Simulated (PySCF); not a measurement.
## 31P shifts, computed and measured

Computed: GIAO KT3/pcSseg-2, gas phase, PySCF SCF with an in-house response code, geometries PBE0-D3(BJ)/def2-SVP, one conformer, no vibrational averaging, against isolated H3PO4 at the same level. Measured: against 85 % H3PO4, in the medium listed. The two scales can differ by a constant.

```tsv
compound (atom-mapped SMILES)	atom	computed / ppm	measured / ppm	medium
[CH3:1][CH2:2][CH2:3][CH2:4][CH2:5][CH2:6][CH2:7][CH2:8][P:9](=[O:10])([c:11]1[cH:12][cH:13][cH:14][cH:15][cH:16]1)[c:17]1[cH:18][cH:19][cH:20][cH:21][cH:22]1	P9	1.4	32.5	CDCl3
[O:1]=[P:2]([C:3]1=[CH:4][CH2:5][CH2:6][CH2:7][CH2:8]1)([c:9]1[cH:10][cH:11][cH:12][cH:13][cH:14]1)[c:15]1[cH:16][cH:17][cH:18][cH:19][cH:20]1	P2	1.5	28.9	CDCl3
[O:1]=[P@@:2]1([c:3]2[cH:4][cH:5][cH:6][cH:7][cH:8]2)[C:9]([C:10]2=[CH:11][CH2:12][CH2:13][CH2:14][CH2:15]2)=[CH:16][c:17]2[cH:18][cH:19][cH:20][cH:21][c:22]21	P2	14.7	39.1	CDCl3
[CH2:1]=[C:2]([CH3:3])[P:4](=[O:5])([c:6]1[cH:7][cH:8][cH:9][cH:10][cH:11]1)[c:12]1[cH:13][cH:14][cH:15][cH:16][cH:17]1	P4	3.3	31.3	CDCl3
[CH3:1][c:2]1[cH:3][c:4]([CH3:5])[c:6]([P@:7]([CH3:8])(=[O:9])[c:10]2[cH:11][cH:12][cH:13][cH:14][cH:15]2)[c:16]([CH3:17])[cH:18]1	P7	10.1	34.6	CDCl3
```

Question: Give computed and measured shifts for these two.

| compound (atom-mapped SMILES) | atom |
| --- | --- |
| [CH3:1][CH2:2][CH2:3][CH2:4][P+:5]([CH2:6][CH2:7][CH2:8][CH3:9])([CH2:10][CH2:11][CH2:12][CH3:13])[CH2:14][CH2:15][CH2:16][CH3:17] | P5 |
| [CH3:1][C@H:2]([c:3]1[cH:4][cH:5][cH:6][cH:7][cH:8]1)[P:9](=[O:10])([c:11]1[cH:12][cH:13][cH:14][cH:15][cH:16]1)[c:17]1[cH:18][cH:19][cH:20][cH:21][cH:22]1 | P9 |

Answer: 
```csv
compound (atom-mapped SMILES),atom,computed / ppm,measured / ppm,medium
[CH3:1][CH2:2][CH2:3][CH2:4][P+:5]([CH2:6][CH2:7][CH2:8][CH3:9])([CH2:10][CH2:11][CH2:12][CH3:13])[CH2:14][CH2:15][CH2:16][CH3:17],P5,11.6,32.79,CDCl3
[CH3:1][C@H:2]([c:3]1[cH:4][cH:5][cH:6][cH:7][cH:8]1)[P:9](=[O:10])([c:11]1[cH:12][cH:13][cH:14][cH:15][cH:16]1)[c:17]1[cH:18][cH:19][cH:20][cH:21][cH:22]1,P9,9.4,34.21,CDCl3
```

Question: How well does this level do over the whole set?

Answer: Computed less measured averages -25.9 ppm, and the scatter about that mean is 3.0 ppm (rms) over 7 compounds.

Measured values: supporting information or article, doi 10.1039/c1cc14856g; supporting information or article, doi 10.1039/c2cc33908k; supporting information or article, doi 10.1039/c7cp04814a; supporting information or article, doi 10.1039/c9gc01254k; supporting information or article, doi 10.1039/d4ob00318g; supporting information or article, doi 10.1039/d4qo00552j; supporting information or article, doi 10.1039/d4qo01638f.

Cost: 7 timed runs behind this (KT3/pcSseg-2 NMR shielding; inputs of 32 to 53 atoms) took 33 s to 2.9 min of wall time each (median 84 s), on 2 to 4 threads of various AMD EPYC and Arm Neoverse processors. The hosts were shared with other jobs, which can slow a run.
